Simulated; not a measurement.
Reactions of C2H9InN2O (`C[N](C)[In]([NH2])[OH]`).

Calculated with an electronic-structure code (gas phase, PBE0-D4/def2-TZVP geometries, no zero-point term in ΔE). CCSD(T)/CBS adds triple-zeta CCSD(T) − MP2 to the extrapolated MP2 energy (def2 sets, frozen cores). This one scheme is used for every species. No spin–orbit coupling; open shells (•) take unrestricted orbitals. def2 core potentials past Kr. For In outer-core shells are correlated without core-valence functions, which leaves a few kJ/mol of doubt a bond. One conformer a species, not always the lowest.

Problem. Order these by ΔE at CCSD(T)/CBS, lowest first. (Estimate.)
A. `C[N](C)[In]([NH2])[OH]` + H–F → `C[N](C)[In]([OH])[F]` + NH₃
B. `C[N](C)[In]([NH2])[OH]` + H₂ → `[NH2][InH][OH]` + `CNC`
C. `C[N](C)[In]([NH2])[OH]` + `C[SiH](C)C` → `[CH3][In]([NH2])[OH]` + `CN(C)[SiH](C)C`
D. `C[N](C)[In]([NH2])[OH]` → `[NH2][In][OH]`• + `C[N]C`•
E. `C[N](C)[In]([NH2])[OH]` + `CO[Si](S)(Cl)Cl` → `[NH2][In]([OH])[SH]` + `CO[Si](Cl)(Cl)N(C)C`
F. `C[N](C)[In]([NH2])[OH]` + `CO[SiH](Cl)Cl` → `[NH2][InH][OH]` + `CO[Si](Cl)(Cl)N(C)C`
G. `C[N](C)[In]([NH2])[OH]` + NH₃ → `[NH2][In]([NH2])[OH]` + `CNC`
H. `C[N](C)[In]([NH2])[OH]` + HCl → `C[N](C)[In]([OH])[Cl]` + NH₃

Solution. H (-116.9 kJ/mol), E (-104.0 kJ/mol), F (-71.7 kJ/mol), A (-53.0 kJ/mol), C (-38.1 kJ/mol), B (-18.8 kJ/mol), G (-1.6 kJ/mol), D (+264.1 kJ/mol).

Largest T1 diagnostic: 0.021, for `[NH2][In][OH]`•.

Wall-clock times of runs on species here (2 to 19 atoms): PBE0-D4/def2-TZVP relaxation (19 runs), 0.15 s to 1.9 min each on 2 to 4 threads, plus one NVIDIA H100 GPU for 6 of the runs; PBE0-D4/def2-TZVP vibrational analysis (14 runs), 0.15 s to 7.2 min each on 2 to 4 threads, plus one NVIDIA H100 GPU for one of the runs. They ran on various AMD EPYC and Arm Neoverse processors (where recorded). Some hosts and some GPUs were shared, and the program was a development build.
